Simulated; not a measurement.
Cd, 48 electrons, occupied as [Kr] 4d8 5s2 5p2 (not the ground configuration). All-electron calculation, Dirac Kohn-Sham, BP86, spin-unpolarised, spherical densities, finite nucleus; open shells are shared between the two j in proportion to 2j + 1; Fermi nuclear charge, rms radius 4.6087 fm. Program: a radial shooting solver on a logarithmic mesh with Libxc functionals.

X-ray form factor f0, the Fourier transform of the density (f0(0) = 48):

sin(theta)/lambda (1/angstrom),f0 (electrons)
0.05,46.890
0.1,44.251
0.15,41.183
0.2,38.227
0.25,35.491
0.3,32.966
0.4,28.529
0.5,24.950
0.6,22.192
0.8,18.398
1,15.650
1.25,12.651
1.5,10.102
2,6.883

Time and hardware: the calculation behind this took 0.12 s on one thread (processor not recorded).
